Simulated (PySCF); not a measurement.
**Substituent chemical shifts**

Parent skeleton `[CH3:1][O:2][SiH2:3][O:4][SiH3:5]`; one hydrogen on atom 1 is replaced by X. Hydrogens on one atom are averaged.

How the numbers were obtained: structure optimised with GFN2-xTB, GIAO PBE0/pcSseg-1 shieldings, in PySCF 2.14.0 with density-fitted response routines (in vacuum, relativity neglected, fast rotation and ring inversion assumed for equivalent nuclei, single conformer).

Referencing at the same level of theory: ¹³C, ²⁹Si, ¹H against TMS; H2O for ¹⁷O.

**Question.** Give δ (ppm) for X = 2-thienyl, tBu, isopropenyl, CH2Cl, CONMe2, SO3H, OCH3, C2H5.

**Answer.** 
```
          X                     SMILES    C1    O2    Si3    O4    Si5  H(C1)  H(Si3)  H(Si5)
  2-thienyl     [SiH3]O[SiH2]OCc1cccs1  61.8  72.2  -42.4  23.8  -45.9   5.19    4.54    5.11
        tBu    CC(C)(C)CO[SiH2]O[SiH3]  72.8  44.4  -41.8  26.3  -46.0   3.53    4.94    5.20
isopropenyl      C=C(C)CO[SiH2]O[SiH3]  70.0  60.8  -44.0  36.0  -43.3   4.47    4.85    5.21
      CH2Cl         [SiH3]O[SiH2]OCCCl  67.3  59.5  -42.2  32.3  -42.1   4.20    4.85    5.26
     CONMe2  CN(C)C(=O)CO[SiH2]O[SiH3]  66.6  21.3  -55.0  46.5  -53.0   4.79    5.20    5.11
       SO3H  O=S(=O)(O)CO[SiH2]O[SiH3]  84.6  25.6  -45.9  44.1  -48.8   5.06    5.23    5.10
       OCH3          COCO[SiH2]O[SiH3]  93.7  82.1  -38.8  24.6  -44.2   5.18    4.98    5.15
       C2H5          CCCO[SiH2]O[SiH3]  64.5  37.6  -42.8  29.0  -45.9   3.91    4.95    5.20
```

**Question.** Which position responds most, and to which substituents?

**Answer.** O2: from 21.3 ppm with CONMe2 to 82.1 ppm with OCH3.

Experimental scales use liquid or dissolved standards, which lie at an offset from isolated H2O (liquid H2O: subtract about 36 ppm).

Cost: 8 timed runs behind this (PBE0/pcSseg-1 NMR shielding; inputs of 16 to 25 atoms) needed 51 s to 2.3 min of wall time each (median 74 s), on one thread of Arm Neoverse N1 or Arm Neoverse V1. The hosts were shared with other jobs, which can slow a run.
